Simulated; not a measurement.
No IV, configuration [Rn] 5f11.5 7s1 7p0.5 (fractional occupations, a model configuration). All-electron calculation, scalar-relativistic Kohn-Sham, r2SCAN, spin-polarised, spherical densities, finite nucleus; open shells are filled with parallel spins first (spin-orbit coupling, left out, can overturn this in heavy ions); meta-GGA in the generalised Kohn-Sham scheme; Fermi nuclear charge, rms radius 5.9 fm (estimated from 0.836 A^(1/3) + 0.57 fm). Program: a radial shooting solver on a logarithmic mesh with Libxc functionals.

Radial electron density D(r) = 4 pi r^2 rho(r):

| r (bohr) | D(r) (e/bohr) | spin D(r) |
|---|---|---|
| 0.001738 | 70.03 | 0.00278 |
| 0.002039 | 81.48 | 0.00315 |
| 0.002393 | 93.74 | 0.00351 |
| 0.002808 | 106.4 | 0.00383 |
| 0.003269 | 118.4 | 0.00406 |
| 0.003836 | 130.3 | 0.00418 |
| 0.004502 | 140.5 | 0.00412 |
| 0.005283 | 148.2 | 0.00386 |
| 0.006151 | 152.4 | 0.00339 |
| 0.007218 | 153.0 | 0.00269 |
| 0.00847 | 149.9 | 0.00188 |
| 0.00994 | 143.8 | 0.00114 |
| 0.01166 | 137.1 | 0.000746 |
| 0.01358 | 132.6 | 0.000982 |
| 0.01594 | 133.2 | 0.00212 |
| 0.0187 | 141.7 | 0.00421 |
| 0.02195 | 158.1 | 0.00683 |
| 0.02555 | 178.1 | 0.00896 |
| 0.02998 | 197.3 | 0.00958 |
| 0.03518 | 207.0 | 0.00769 |
| 0.04129 | 202.3 | 0.00408 |
| 0.04845 | 185.9 | 0.00251 |
| 0.0564 | 169.5 | 0.00933 |
| 0.06619 | 164.2 | 0.0339 |
| 0.07768 | 176.7 | 0.0850 |
| 0.09115 | 196.5 | 0.170 |
| 0.1061 | 203.1 | 0.289 |
| 0.1245 | 185.3 | 0.464 |
| 0.1461 | 152.8 | 0.680 |
| 0.1715 | 132.4 | 0.883 |
| 0.2013 | 138.1 | 0.955 |
| 0.2343 | 151.9 | 0.799 |
| 0.2749 | 146.9 | 0.426 |
| 0.3226 | 115.1 | 0.0723 |
| 0.3786 | 77.96 | 0.0573 |
| 0.4408 | 58.65 | 0.520 |
| 0.5173 | 55.40 | 1.44 |
| 0.607 | 54.76 | 2.46 |
| 0.7123 | 47.51 | 3.17 |
| 0.8359 | 36.48 | 3.29 |
| 0.9732 | 27.28 | 2.85 |
| 1.142 | 20.04 | 2.00 |
| 1.34 | 14.08 | 1.13 |
| 1.573 | 8.847 | 0.575 |
| 1.831 | 5.009 | 0.450 |
| 2.149 | 2.532 | 0.578 |
| 2.521 | 1.358 | 0.711 |
| 2.959 | 0.8418 | 0.681 |
| 3.472 | 0.5195 | 0.491 |
| 4.042 | 0.2771 | 0.273 |
| 4.744 | 0.1089 | 0.109 |
| 5.567 | 0.03079 | 0.0308 |
| 6.533 | 0.006056 | 0.00606 |
| 7.605 | 0.0008835 | 0.000883 |

D(r) has 5 maxima, at r = 0.00682, 0.0363, 0.104, 0.248, 0.556 bohr, and minima at 0.0146, 0.0641, 0.178, 0.501 bohr, inside which lie 1.81, 10.69, 30.25, 63.43 electrons.

Cost: the calculation behind this took 0.29 s on one thread (processor not recorded).
